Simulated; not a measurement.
In2+, 47 electrons, occupied as [Kr] 4d10 5d1 (not the ground configuration).

Method: Dirac Kohn-Sham, PBE, spin-unpolarised, spherical densities, finite nucleus; open shells are shared between the two j in proportion to 2j + 1; Fermi nuclear charge, rms radius 4.6156 fm; computed with a radial shooting solver on a logarithmic mesh with Libxc functionals.

Energy parts (eV):
part                       energy
total                 -160045.798
kinetic                168161.382
electron-nucleus      -387352.085
Hartree                 63480.493
exchange-correlation    -4335.588

Orbitals (lengths in bohr, moments of r in powers of bohr):
orbital  occ.  eigenvalue (eV)   <1/r>     <r^2>  small-component weight
1s1/2       2        -27757.86   51.86  0.001195                3.23e-02
2s1/2       2        -4173.965   12.00   0.01941                6.82e-03
2p1/2       2        -3894.041   11.98   0.01445                6.84e-03
2p3/2       4        -3683.157   11.19   0.01577                6.54e-03
3s1/2       2        -810.2161   4.227    0.1389                1.95e-03
3p1/2       2        -697.2299   4.135    0.1339                1.90e-03
3p3/2       4        -659.1393   3.942    0.1426                1.82e-03
3d3/2       4        -459.2939   3.785    0.1235                1.70e-03
3d5/2       6        -451.4907   3.735    0.1261                1.68e-03
4s1/2       2        -141.9571   1.642    0.8144                5.15e-04
4p1/2       2        -105.0653   1.524    0.9274                4.55e-04
4p3/2       4         -98.4169   1.462    0.9902                4.31e-04
4d3/2       4         -41.2327   1.165     1.558                2.89e-04
4d5/2       6         -40.3492   1.149     1.597                2.83e-04
5s1/2       0         -26.4905  0.5662     5.883                8.16e-05
5p1/2       0         -19.0622  0.4724     8.302                5.80e-05
5p3/2       0         -18.4190  0.4564     8.822                5.49e-05
5d3/2     0.4          -9.8572  0.2999     19.66                2.64e-05
5d5/2     0.6          -9.8003  0.2982     19.90                2.63e-05

The highest occupied level is 5d5/2 at -9.800 eV. The configuration is held as typed, so some empty levels lie below it. The electron density at the nucleus is 1.747e+05 e/bohr^3. The density falls to 0.001 e/bohr^3 at r = 4.53 bohr.

Timing: the run behind this took 0.13 s on one thread of Arm Neoverse V2. The host was shared with other jobs.
